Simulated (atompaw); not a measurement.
**gallium (Ga): PAW (atompaw) pseudisation with PBE, scalar-relativistic reference atom.**

Ga (Z = 31), PAW, made with atompaw 4.2.0.5 (PBE, scalar-relativistic). Core [Ar] 3d10, reference 4s1 4p0 (charge +2). Waves: 4s (bound): rc 2.20 bohr; 4s channel at -1.35 Ry: rc 2.20 bohr; 4p (bound, empty): rc 2.20 bohr; 4p channel at 3.65 Ry: rc 2.20 bohr. Local part: bessel scheme, radius 1.85 bohr. Core correction: smooth core density matched at 2.15 bohr. Augmentation charge: sinc compensation charge, radius 1.65 bohr; PAW radius 2.20 bohr; waves and projectors: custom polynom2 7 10 vanderbiltortho.

All-electron outer shells of the reference configuration (PBE, scalar-relativistic, ld1.x):

```json
{"shell": "4s", "level (eV)": "-26.07", "outermost node (bohr)": "0.80", "outermost maximum (bohr)": "1.78"}
{"shell": "4p", "level (eV)": "-17.74", "outermost node (bohr)": "0.86", "outermost maximum (bohr)": "2.12"}
```

Calculated quality:

| Item | Value |
| --- | --- |
| Cutoffs needed | 6 Ry and 10 Ry (the cutoffs (Ry, on a coarse ladder) from which the occupation-weighted sum of valence levels, in a spherical-Bessel basis at the reference potential, stays within 10 and 1 mRy of its value at 400 Ry) |
| Ghost test | no extra level below or beside the all-electron valence levels (s, p, d, f tested) (spherical-Bessel basis up to 400 Ry, 20 bohr box) |
| Lowest eigenvalue of the overlap operator | 0.23 (s channel) |
| Overlap eigenvalues printed by atompaw (projector basis) | 0.121, 0.444, 5.75, 233 |
| Share of each valence orbital outside the PAW sphere | 4s 38 %, 4p 59 % |

Generation and tests took about 3.7 s on one core of a shared server CPU.
